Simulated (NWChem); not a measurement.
```json
[
 {"": "A", "SMILES": "[SiH3][O][ZnH]", "formula": "ZnSiH4O", "geometry optimised at": "PBE0/def2-SVP"},
 {"": "B", "SMILES": "[BeH][O][SiH3]", "formula": "BeSiH4O", "geometry optimised at": "PBE0/def2-SVP"},
 {"": "C", "SMILES": "[CdH][O][SiH3]", "formula": "CdSiH4O", "geometry optimised at": "PBE0/def2-SVP"},
 {"": "D", "SMILES": "[CH3][Sn][F]", "formula": "CH3FSn, singlet", "geometry optimised at": "PBE0/def2-SVP"}
]
```

### Question
Rank by vertical ionisation energy (ΔSCF), lowest first, as NWChem gives it at PBE0/def2-SVP; def2 core potentials past Kr. Flexible species stand in one conformer each, which need not be the lowest.

### Answer
D (8.77 eV), C (9.91 eV), A (10.22 eV), B (11.27 eV)
